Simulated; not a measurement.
Reactions of CH$_{8}$O$_{2}$Si$_{2}$ (`O[SiH2]C(O)[SiH3]`).

Program: an electronic-structure code. Geometries: PBE0-D4/def2-TZVP. ΔE: electronic, gas phase. CCSD(T)/CBS is the MP2 limit (def2-TZVPP, def2-QZVPP) plus CCSD(T) − MP2 in def2-TZVPP, frozen cores. For Ga, Ge, Mg outer-core shells are correlated without core-valence functions, which leaves a few kJ/mol of doubt a bond. Scalar relativity is left out up to krypton. Each species was taken in one conformer, which may not be the lowest.

(1) Order these by ΔE at CCSD(T)/CBS, lowest first. (An estimate is asked.)
A. `O[SiH2]C(O)[SiH3]` + `N[SiH](Cl)Cl` → `[SiH3]N[SiH](Cl)Cl` + `OC[SiH2]O`
B. `O[SiH2]C(O)[SiH3]` + `[OH][Mg][Cl]` → `[SiH3][O][Mg][Cl]` + `OC[SiH2]O`
C. `O[SiH2]C(O)[SiH3]` + `[OH][Ga]([OH])[Cl]` → `[OH][Ga]([Cl])[O][SiH3]` + `OC[SiH2]O`
D. `O[SiH2]C(O)[SiH3]` + `ClC1=CB1` → `[SiH3]C1=C(Cl)B1` + `OC[SiH2]O`
E. `O[SiH2]C(O)[SiH3]` + `C#[C][GeH2][OH]` → `[OH][GeH2][C]#C[SiH3]` + `OC[SiH2]O`

Largest T1 diagnostic: 0.013, for `[OH][Ga]([OH])[Cl]`.

Results:

(1) B (-30.0 kcal/mol), C (-24.5 kcal/mol), A (-14.1 kcal/mol), E (-10.7 kcal/mol), D (-5.7 kcal/mol).

Wall times of runs on species here (4 to 13 atoms): PBE0-D4/def2-TZVPP single point (12 runs), 0.65 to 11 s each; PBE0-D4/def2-TZVP vibrational analysis (9 runs), 8.5 s to 7.6 min each. They ran on 2 to 4 threads of various AMD EPYC, Arm Neoverse and Intel Xeon processors (where recorded). Some hosts were shared, so the times are rough. The program was a development build.
